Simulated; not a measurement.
Neutral tungsten, 74 electrons, occupied as [Xe] 4f14 5d4 6s2.

Method: scalar-relativistic Kohn-Sham, PBEsol, spin-polarised, spherical densities, point nucleus; open shells are filled with parallel spins first (spin-orbit coupling, left out, can overturn this in heavy ions); computed with a radial shooting solver on a logarithmic mesh with Libxc functionals.

Energy parts (eV):
part                       energy
total                  -439133.33
kinetic                 483918.06
electron-nucleus      -1086013.86
Hartree                 171616.86
exchange-correlation     -8654.39

Orbitals (lengths in bohr, moments of r in powers of bohr; r(max) is where P^2 peaks):
orbital	occ.	eigenvalue (eV)	<r>	r(max)	<r^4>	<1/r>
1s up	1	-69472.20	0.01835	0.01146	5.818e-07	87.09
1s down	1	-69472.20	0.01835	0.01146	5.818e-07	87.09
2s up	1	-11990.76	0.07758	0.06568	0.00008754	20.36
2s down	1	-11990.60	0.07758	0.06568	0.00008754	20.36
2p up	3	-10486.84	0.06945	0.05389	0.00006877	18.45
2p down	3	-10486.71	0.06945	0.05389	0.00006877	18.45
3s up	1	-2761.038	0.2011	0.1853	0.003220	7.538
3s down	1	-2760.990	0.2011	0.1853	0.003220	7.538
3p up	3	-2315.775	0.2014	0.1834	0.003466	6.959
3p down	3	-2315.720	0.2014	0.1834	0.003465	6.959
3d up	5	-1803.681	0.1824	0.1494	0.002678	6.576
3d down	5	-1803.577	0.1824	0.1494	0.002678	6.576
4s up	1	-569.0369	0.4496	0.4206	0.07561	3.205
4s down	1	-568.9004	0.4496	0.4206	0.07560	3.204
4p up	3	-422.9822	0.4781	0.4412	0.1009	2.911
4p down	3	-422.8525	0.4781	0.4413	0.1008	2.911
4d up	5	-237.9744	0.5116	0.4522	0.1487	2.589
4d down	5	-237.8166	0.5114	0.4523	0.1482	2.590
4f up	7	-33.0426	0.6101	0.4285	0.5320	2.080
4f down	7	-32.6922	0.6057	0.4283	0.5026	2.088
5s up	1	-79.4659	1.070	0.9638	2.448	1.249
5s down	1	-77.9938	1.063	0.9601	2.380	1.259
5p up	3	-43.8228	1.255	1.095	4.949	1.046
5p down	3	-41.8455	1.244	1.087	4.799	1.058
5d up	4	-5.3387	2.034	1.503	52.10	0.6492
5d down	0	-3.0056	2.182	1.490	87.44	0.6243
6s up	1	-6.2911	3.088	2.613	189.0	0.4105
6s down	1	-4.7831	3.327	2.749	269.1	0.3794

The highest occupied level is 6s down at -4.783 eV. Summed over all electrons, <r^2> = 69.20 bohr^2, which gives a Langevin (diamagnetic) susceptibility term of -54.8 x 10^-6 cm^3/mol. Spin moment in Bohr magnetons: 4.

The run behind this took 0.26 s (wall time) on one thread (processor not recorded).
